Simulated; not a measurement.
Am, configuration [Rn] 5f7 7s2. Calculated with a radial shooting solver on a logarithmic mesh with Libxc functionals: scalar-relativistic Kohn-Sham, BLYP, spin-unpolarised, spherical densities, point nucleus.

Radial electron density D(r) = 4 pi r^2 rho(r):

```
   r/bohr * D(r) (the largest magnitude, 189, reaches the edge; | marks zero)
 0.002642 |                      *
   0.0031 |                         *
 0.003638 |                             *
  0.00427 |                                *
 0.005051 |                                   *
 0.005927 |                                      *
 0.006956 |                                       *
 0.008162 |                                       *
 0.009579 |                                       *
  0.01124 |                                     *
  0.01319 |                                    *
  0.01548 |                                  *
  0.01817 |                                   *
  0.02149 |                                     *
  0.02522 |                                          *
  0.02959 |                                                *
  0.03473 |                                                    *
  0.04075 |                                                      *
  0.04782 |                                                    *
  0.05612 |                                               *
  0.06586 |                                           *
  0.07729 |                                           *
  0.09143 |                                                *
   0.1073 |                                                    *
   0.1259 |                                                   *
   0.1478 |                                           *
   0.1734 |                                   *
   0.2035 |                                *
   0.2388 |                                   *
   0.2802 |                                      *
   0.3288 |                                  *
    0.389 |                        *
   0.4565 |                *
   0.5357 |            *
   0.6286 |            *
   0.7377 |          *
   0.8657 |        *
    1.016 |      *
    1.192 |    *
    1.399 |   *
    1.655 |  *
    1.942 | *
    2.279 |*
    2.675 |*
    3.139 *
    3.683 *
    4.322 *
    5.072 *
    5.952 *
    7.041 *
    8.263 *
    9.697 *
    11.38 *
    13.35 *
```

D(r) has 4 maxima, at r = 0.00803, 0.0404, 0.113, 0.278 bohr, and minima at 0.0164, 0.0713, 0.199 bohr, inside which lie 1.83, 10.80, 30.14 electrons.

Run time: the run behind this took 0.23 s (wall time) on one thread (processor not recorded).
